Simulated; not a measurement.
Harmonic frequencies (cm⁻¹) at PBE0-D4/def2-TZVP from the program: 54, 60, 80, 114, 127, 192, 221, 228, 236, 262, 294, 438, 448, 525, 596, 610, 756, 803, 1013, 1093, 1118, 1153, 1248, 1291, 1441, 1463, 1466, 1468, 1500, 1516, 1558, 1562, 2949, 2956, 2976, 2987, 3095, 3096, 3558, 3558, 3655, 3655.

Each molecule was computed in one conformer, which needn't be the lowest.

Task: Which molecule is it?
A. `[NH2][In]([NH2])[OH]`
B. `C[N](C)[In]([NH2])[NH2]`
C. `C[O][In]([SH])[SH]`
D. `C[O][In]([O]C)[O]C`

Result: B.

Wall-clock times of runs on species here: PBE0-D4/def2-TZVP vibrational analysis (4 runs), 2.5 to 7.2 min each. They ran on 2 to 4 threads of various AMD EPYC and Arm Neoverse processors, plus one NVIDIA H100 GPU for 2 of the runs. Shared hosts and GPUs; development build.
